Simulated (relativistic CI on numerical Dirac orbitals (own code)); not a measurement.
Slater and spin-orbit integrals, Sg⁶⁺

Method of calculation: Dirac-Coulomb-Breit CI, orbitals from a KLI potential per configuration, model QED, unscaled Slater integrals (own radial code, finite nucleus).

Slater integrals F^k, G^k are unscaled and averaged over j, outside the closed core [Xe] 4f14 5d10; ζ comes from projecting the Hamiltonian with its Breit term on Σ l·s of the shell.

- 5f14 6s2 6p5 6d: ζ(6p) = 150890, F^2(6p,6d) = 64067, G^1(6p,6d) = 70410, G^3(6p,6d) = 45048, ζ(6d) = 7123 cm⁻¹; <r>(6p) = 1.296, <r^2>(6p) = 1.884, <r>(6d) = 1.732, <r^2>(6d) = 3.357 (bohr units).
- 5f13 6s2 6p6 6d: ζ(5f) = 8322.7, F^2(5f,6d) = 46306, F^4(5f,6d) = 24160, G^1(5f,6d) = 18421, G^3(5f,6d) = 16113, G^5(5f,6d) = 12877, ζ(6d) = 7220.4 cm⁻¹; <r>(5f) = 0.8405, <r^2>(5f) = 0.8271, <r>(6d) = 1.712, <r^2>(6d) = 3.282 (bohr units).
- 5f13 6s2 6p6 7s: ζ(5f) = 8321.8, G^3(5f,7s) = 6688.4 cm⁻¹; <r>(5f) = 0.8387, <r^2>(5f) = 0.8228, <r>(7s) = 2.238, <r^2>(7s) = 5.534 (bohr units).

In this model ζ of a weakly bound d, f or g electron outside closed shells comes out too small, for d by up to a factor of two or three and at times with the wrong sign; that of an outer p electron is too small as well.

Averages of the first 10 configurations, taken without configuration mixing, which lowers the lowest level and can move excited configurations by several eV; other configurations of the list can lie among them:

```json
{"Configuration": "5f14 6s2 6p6", "Parity": "even", "States": "1", "Average energy above the lowest level (eV)": "0.1"}
{"Configuration": "5f14 6s2 6p5 6d", "Parity": "odd", "States": "60", "Average energy above the lowest level (eV)": "47.0"}
{"Configuration": "5f13 6s2 6p6 6d", "Parity": "odd", "States": "140", "Average energy above the lowest level (eV)": "34.9"}
{"Configuration": "5f13 6s2 6p6 7s", "Parity": "odd", "States": "28", "Average energy above the lowest level (eV)": "41.0"}
{"Configuration": "5f14 6s2 6p5 6f", "Parity": "even", "States": "84", "Average energy above the lowest level (eV)": "78.2"}
{"Configuration": "5f13 6s2 6p6 5g", "Parity": "odd", "States": "252", "Average energy above the lowest level (eV)": "79.8"}
{"Configuration": "5f14 6s2 6p5 7s", "Parity": "odd", "States": "12", "Average energy above the lowest level (eV)": "52.4"}
{"Configuration": "5f13 6s2 6p6 7p", "Parity": "even", "States": "84", "Average energy above the lowest level (eV)": "54.4"}
{"Configuration": "5f14 6s2 6p5 6g", "Parity": "odd", "States": "108", "Average energy above the lowest level (eV)": "98.9"}
{"Configuration": "5f14 6s 6p6 6d", "Parity": "even", "States": "20", "Average energy above the lowest level (eV)": "100.3"}
```

Time and hardware: the run behind this needed 1.7 s of wall time on one thread of Arm Neoverse V2. The host was shared with other jobs, which can slow a run.
